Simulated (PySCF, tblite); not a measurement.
Isomers of C7H9F2P, one GFN2-xTB conformer each. Single-point energies are computed at PBE0/pcSseg-1 (PySCF, gas phase, no added dispersion term), electronic only.

Question: Rank them by PBE0/pcSseg-1 energy, lowest first (kcal/mol).
A. `Cc1p(C)c(c(c1F)C)F`
B. `[CH3:1][CH:2]([CH3:3])[c:4]1[cH:5][c:6]([F:7])[c:8]([F:9])[pH:10]1` with C1–C2–C4–C5 -24°

Answer: A (0.0), B (14.8).

GFN2-xTB itself gives, in the same order: 0.0, 6.9. Both levels put the same isomer lowest.

Question: Which frontier levels, dipoles and rotational constants go with these structures?

Answer: 
```json
{"SMILES": "Cc1c(F)c(C)p(C)c1F", "HOMO (eV, PBE0/pcSseg-1)": "-6.31", "LUMO (eV)": "-1.04", "dipole (D)": "1.43", "A, B, C (MHz)": "1272, 1237, 687.8"}
{"SMILES": "CC(C)c1cc(F)c(F)[pH]1", "HOMO (eV, PBE0/pcSseg-1)": "-6.55", "LUMO (eV)": "-1.25", "dipole (D)": "3.27", "A, B, C (MHz)": "1981, 732.1, 579.2"}
```

Question: What happens when harmonic zero-point energies from GFN2-xTB frequencies are added?

Answer: 
```tsv
SMILES	ZPE (kcal/mol)	electronic (kcal/mol)	with ZPE (kcal/mol)
Cc1c(F)c(C)p(C)c1F	87.8	0.0	0.0
CC(C)c1cc(F)c(F)[pH]1	88.1	14.8	15.1
```

The zero-point energies span 0.3 kcal/mol. The order is unchanged.

Of two of the runs behind this (PBE0/pcSseg-1 NMR shielding; inputs of 19 atoms), the shorter needed 2 min of wall time and the longer 2.6 min, on one thread (processor not recorded).
